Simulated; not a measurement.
All-electron atom: Cf91+ in [He] 2s2 2p3 (the NIST ground configuration). Calculated with a radial shooting solver on a logarithmic mesh with Libxc functionals: Dirac Kohn-Sham, PBE, spin-unpolarised, spherical densities, finite nucleus; open shells fill j = l - 1/2 first; Fermi nuclear charge, rms radius 5.84 fm (estimated from 0.836 A^(1/3) + 0.57 fm).

Unscreened Slater integrals over Kohn-Sham orbitals (eV). Large and small components are both included.

integral,value
"F0(2p3/2,2p3/2)",491.92
"F2(2p3/2,2p3/2)",233.94
"F0(2p3/2,2p1/2)",544.97
"G2(2p3/2,2p1/2)",217.51
"F0(2p3/2,2s1/2)",489.37
"G1(2p3/2,2s1/2)",276.65
"F0(2p3/2,1s1/2)",671.33
"G1(2p3/2,1s1/2)",105.52
"F0(2p1/2,2p1/2)",628.20
"F0(2p1/2,2s1/2)",544.93
"G1(2p1/2,2s1/2)",260.19
"F0(2p1/2,1s1/2)",889.46
"G1(2p1/2,1s1/2)",135.68
"F0(2s1/2,2s1/2)",496.64
"F0(2s1/2,1s1/2)",737.67
"G0(2s1/2,1s1/2)",104.18
"F0(1s1/2,1s1/2)",2122.5

Timing: the calculation behind this took 0.03 s on one thread (processor not recorded).
